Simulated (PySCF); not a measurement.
C3H8O2Si.
Cartesian coordinates in Å at the PBE0-D3(BJ)/def2-SVP level; atoms count from 1:
```xyz
14
C3H8O2Si angstrom
C     -1.0774    0.0669   -0.6221
C     -0.1917    1.2897   -0.4182
O      1.1817    0.9676   -0.4918
Si     1.7489   -0.3265    0.3882
O      0.5327   -1.4626    0.3779
C     -0.8098   -1.0253    0.4060
H     -0.9005   -0.3397   -1.6319
H     -2.1366    0.3685   -0.5691
H     -0.4000    2.0465   -1.1912
H     -0.4226    1.7589    0.5602
H      2.0448    0.0963    1.7914
H      2.9509   -0.8855   -0.2740
H     -1.0708   -0.6561    1.4191
H     -1.4510   -1.8997    0.2111
```

Computed, not measured: PySCF 2.14.0, density-fitted response routines, TDDFT B3LYP/def2-SVPD, vertical, gas phase, core orbitals frozen in the response.

Frontier orbitals with the atoms that hold most of them (Löwdin shares over 4%, at most four atoms; ? is withheld):

```tsv
orbital	ε (eV)	atoms
HOMO-3	-9.41	Si4 17%, C1 15%, O3 14%, O5 14%
HOMO-2	-8.38	O3 29%, O5 29%, C2 10%, C6 9%
HOMO-1	-7.92	?
HOMO	?	O5 23%, O3 23%, Si4 12%, H11 11%
LUMO	0.25	?
LUMO+1	0.37	Si4 34%, H12 14%, O3 14%, O5 14%
LUMO+2	1.05	Si4 28%, H8 12%, H12 10%, H11 8%
```

Question: Which atoms hold the HOMO-1, and with what shares?

Answer: O5 (bonded to C and Si) 31%; O3 (bonded to C and Si) 31%; C1 (bonded to 2 C and 2 H) 12%; C6 (bonded to C, O and 2 H) 8%. By element: oxygen 62%, carbon 20% or more.

Question: Which atoms hold the LUMO, and with what shares?

Answer: Si4 (bonded to 2 O and 2 H) 17%; C1 (bonded to 2 C and 2 H) 11%; C6 (bonded to C, O and 2 H) 11%; C2 (bonded to C, O and 2 H) 11%. By element: carbon 32%, silicon 17%.

Question: What is the HOMO energy, and the HOMO–LUMO gap?

Answer: ε(HOMO) = -7.78 eV; the gap is 8.03 eV (0.2951 hartree).

Question: The HOMO–LUMO gap is 8.03 eV. Where does the response calculation put the lowest singlet, and from which orbitals?

Answer: S1 is at 7.04 eV (f = 0.0025), 0.99 eV below the gap, made of HOMO→LUMO+1 (94%). Its leading pair isn't HOMO and LUMO; the energies of that pair differ by 8.15 eV. Without the coupling terms of the response equations the lowest excitation would equal the gap.

Question: One configuration dominates each of S1, S2, S3, S4, S5 and S6. Which, and how do the shares of the two leading atoms of either orbital change from the occupied to the empty one?

Answer: 
- S1 (7.04 eV, f 0.0025), HOMO→LUMO+1 (94%): O5 23% → 14%, O3 23% → 14%, Si4 12% → 34%, H12 at most 12% → 14%
- S2 (7.12 eV, f 0.027), HOMO→LUMO (93%): O5 23% → at most 11%, O3 23% → at most 11%, Si4 12% → 17%, C1 at most 12% → 11%
- S3 (7.25 eV, f 0.0003), HOMO-1→LUMO (94%): O5 31% → at most 11%, O3 31% → at most 11%, Si4 at most 9% → 17%, C1 12% → 11%
- S4 (7.26 eV, f 0.0081), HOMO-1→LUMO+1 (97%): O5 31% → 14%, O3 31% → 14%, Si4 at most 9% → 34%, H12 at most 9% → 14%
- S5 (7.65 eV, f 0.0035), HOMO-2→LUMO (92%): O3 29% → at most 11%, O5 29% → at most 11%, Si4 at most 10% → 17%, C1 at most 10% → 11%
- S6 (7.71 eV, f 0.0061), HOMO-2→LUMO+1 (97%): O3 29% → 14%, O5 29% → 14%, Si4 at most 10% → 34%, H12 at most 10% → 14%

Hardware: AMD EPYC 9R45, one thread, no GPU (shared host). Cost: 70 s of wall time (with the writing of density and orbital grids), 0.90 GiB resident at most.

One conformer stands for the species.
